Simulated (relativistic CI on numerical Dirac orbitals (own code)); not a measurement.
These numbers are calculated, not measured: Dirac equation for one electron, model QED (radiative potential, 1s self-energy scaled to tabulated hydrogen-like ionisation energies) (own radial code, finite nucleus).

CI space: 1s, 2s, 2p, 3s, 3p, 3d, 4s, 4p, 4d, 4f, 5s, 5p, 5d, 5f, 5g, 6s, 6p, 6d. Levels of other configurations are missing.

Outline of the computed level scheme of Es XCIX. Lowest level of each configuration: 1s 2S_1/2 at 0 eV; 2p 2P°_1/2 at 115888 eV; 2s 2S_1/2 at 116010 eV; 3p 2P°_1/2 at 139466 eV; 3s 2S_1/2 at 139502 eV; 3d 2D_3/2 at 141417 eV; 4p 2P°_1/2 at 147418 eV; 4s 2S_1/2 at 147432 eV; 4d 2D_3/2 at 148228 eV.

Some strong electric-dipole decays among the lowest 14 levels: 2p 2P°_1/2 → 1s 2S_1/2 (6.4e+16 s⁻¹); 2p 2P°_3/2 → 1s 2S_1/2 (5.1e+16 s⁻¹); 3p 2P°_3/2 → 1s 2S_1/2 (1.5e+16 s⁻¹); 3p 2P°_1/2 → 1s 2S_1/2 (1.3e+16 s⁻¹); 3d 2D_3/2 → 2p 2P°_1/2 (6.4e+15 s⁻¹); 4p 2P°_3/2 → 1s 2S_1/2 (6.2e+15 s⁻¹); 3d 2D_5/2 → 2p 2P°_3/2 (6.1e+15 s⁻¹); 4p 2P°_1/2 → 1s 2S_1/2 (5.0e+15 s⁻¹).

Time and hardware: a run of the calculation behind this took 1.5 s of wall time on one thread (processor not recorded).
